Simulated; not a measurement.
The structure below was handed to an optimiser as a first guess. Silanone (intended: SMILES O=[SiH2]), all coordinates scaled by 1.25.

```xyz
4

Si    -0.0111     0.0481    -0.0010
O     -0.3301     1.9015     0.0112
H     -1.3019    -1.2366    -0.0305
H      1.6431    -0.7130     0.0203
```
Charge 0, spin multiplicity 1.

Problem. Does this structure survive relaxation with frozen-core CCSD(T)/def2-TZVP, restricted, and what comes out?

Solution. After 8 energy evaluations the energy has fallen by 3.20 eV and the intended bonds are there. Against the start: Newly counted as bonds: Si1–H3 (1.82 → 1.48 Å), Si1–H4 (1.82 → 1.48 Å). The end point (C2v): minimum.

Final geometry:
Bond lengths (Å): Si1–O2 1.526, Si1–H3 1.480, Si1–H4 1.480; angles (°): O2–Si1–H3 124.2, O2–Si1–H4 124.2, H3–Si1–H4 111.7.

The T1 diagnostic is 0.022, a warning sign for a single-reference method. Bonds are judged by distance (1.2 times the sum of covalent radii, 1.32 for bridging hydrogen, 1.5 where pieces are held stiffly; atoms across a flat four-ring of two O, N, S or halogen bridges, and doubly bridged s-block atoms, are not joined).
